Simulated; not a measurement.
A set of 12 reactions (redistribution), with CCSD(T)/CBS values in kJ/mol:

| reaction | ΔE |
| --- | --- |
| `S[SiH2][GeH3]` + `F[Si](F)([SiH3])Cl` → `[SiH3][SiH2]S` + `F[Si](F)(Cl)[GeH3]` | 1.9 |
| `[F][Ti]([F])([SH])[Cl]` + `[OH][In]([Cl])[Cl]` → `[OH][Ti]([F])([SH])[Cl]` + `[F][In]([Cl])[Cl]` | 9.3 |
| `[CH3][Sn]([F])([F])[SH]` + `O[SiH](F)I` → `[CH3][Sn]([F])([F])[I]` + `O[SiH](F)S` | -25.5 |
| `C[Si](F)(F)[GeH3]` + `[SiH3][SiH2][GeH3]` → `C[Si](F)(F)[SiH3]` + `[GeH3][SiH2][GeH3]` | 1.3 |
| `C[Si](F)(S)Cl` + `BB(N)O` → `B[Si](C)(F)S` + `NB(O)Cl` | 2.1 |
| `CBN[SiH3]` + `C#CBN` → `CBBN` + `C#CN[SiH3]` | 267.7 |
| `F[SiH2][AlH][Cl]` + `OC(F)([SiH3])CF` → `FC[SiH2][AlH][Cl]` + `OC(F)(F)[SiH3]` | 122.8 |
| `B[SiH2][CH2][GeH3]` + `N[SiH2][SiH3]` → `B[SiH2][SiH2][SiH3]` + `N[CH2][GeH3]` | 114.7 |
| `F[Si@H]1N[C@@H]1[SiH3]` + `C[SiH2][B](C)[AlH2]` → `C[SiH2][B]([AlH2])[SiH3]` + `C[C@@H]1N[Si@@H]1F` | 27.2 |
| `[F][Nb]([F])(=[S])[Cl]` + `NB(N)F` → `[NH2][Nb]([F])(=[S])[Cl]` + `NB(F)F` | 1.2 |
| `CBBO` + `[OH][SnH2][OH]` → `BBO` + `C[O][SnH2][OH]` | 108.2 |
| `C[O][Hf]([OH])([Cl])[Cl]` + `Cl[CH2][AlH][SeH]` → `[OH][Hf]([Cl])([Cl])[SeH]` + `C[O][AlH][CH2]Cl` | 33.5 |

Isolated molecules relaxed with PBE0-D4/def2-TZVP; ΔE leaves out vibrations. CBS: MP2 limit from def2 TZ/QZ plus the TZ coupled-cluster correction, frozen cores. This one scheme is used for every species. Functionals use def2-TZVPP. B3LYP here is the variant with VWN-RPA as its local correlation; programs differ in this. Elements past krypton have def2 core potentials. For Ge, Hf, I, In, Nb, Se, Sn, Ti outer-core shells are correlated without core-valence functions, which leaves a few kJ/mol of doubt a bond. Scalar relativity is left out up to krypton. One conformer a species, not always the lowest. Close contacts that the SMILES don't draw, and that count in the energies: S···B 2.10 Å in `B[Si](C)(F)S`; Al···F 2.02 Å in `FC[SiH2][AlH][Cl]`; Cl···Al 2.55 Å in `C[O][AlH][CH2]Cl`.

Task: Give the mean, mean absolute and largest difference (level minus CCSD(T)/CBS, kJ/mol) for: PBE-D4, r2SCAN-D4, PBE0-D4, B3LYP-D4, ωB97X-V, PBE, PBE0, HF/def2-TZVPP, MP2/def2-TZVPP, SCS-MP2/def2-TZVPP, CCSD/def2-TZVPP, HF/def2-QZVPP, SCS-MP2/def2-QZVPP, MP2/CBS(def2). (Best estimate.)

Result: Computed: 
```csv
level,mean,mean absolute,largest
PBE-D4,-6.0,11.1,-32.9
r2SCAN-D4,-2.9,6.9,-20.1
PBE0-D4,-4.6,7.7,-22.2
B3LYP-D4,-1.6,3.5,-10.9
ωB97X-V,-1.4,4.7,-15.2
PBE,-5.5,11.4,-32.5
PBE0,-4.1,7.9,-22.0
HF/def2-TZVPP,3.5,10.0,47.6
MP2/def2-TZVPP,1.4,4.2,-9.2
SCS-MP2/def2-TZVPP,1.7,3.0,8.3
CCSD/def2-TZVPP,0.2,1.9,4.9
HF/def2-QZVPP,3.8,10.5,49.3
SCS-MP2/def2-QZVPP,2.4,3.0,10.1
MP2/CBS(def2),2.2,3.7,10.5
```

The largest T1 diagnostic in the set is 0.025, for `[F][Ti]([F])([SH])[Cl]` (customary mark 0.02).

CCSD(T)/CBS is a level of theory with its own doubt, and the functionals carry their triple-zeta basis error, so these figures describe this set and don't rank the functionals.

Wall times of runs on species here (4 to 15 atoms): PBE-D4/def2-TZVPP single point (48 runs), 1.1 to 6 s each on 2 to 4 threads, plus one NVIDIA H100 GPU for one of the runs; B3LYP-D4/def2-TZVPP single point (48 runs), 1.6 to 12 s each on 2 to 4 threads, plus one NVIDIA H100 GPU for one of the runs; wB97X-V/def2-TZVPP single point (48 runs), 3.4 to 21 s each on 2 to 4 threads, plus one NVIDIA H100 GPU for one of the runs; MP2/def2-QZVPP single point (47 runs), 3 to 55 s each on 2 to 4 threads, plus one NVIDIA H100 GPU for 5 of the runs; PBE0-D4/def2-TZVP relaxation (48 runs), 8.5 s to 3.1 min each on 2 to 4 threads, plus one NVIDIA H100 GPU for 5 of the runs; CCSD(T)/def2-TZVPP single point (48 runs), 3.6 s to 19 min each on 2 to 4 threads, plus one NVIDIA H100 GPU for 6 of the runs. They ran on various AMD EPYC, Arm Neoverse and Intel Xeon processors (where recorded). Some hosts and some GPUs were shared, and the program was a development build.
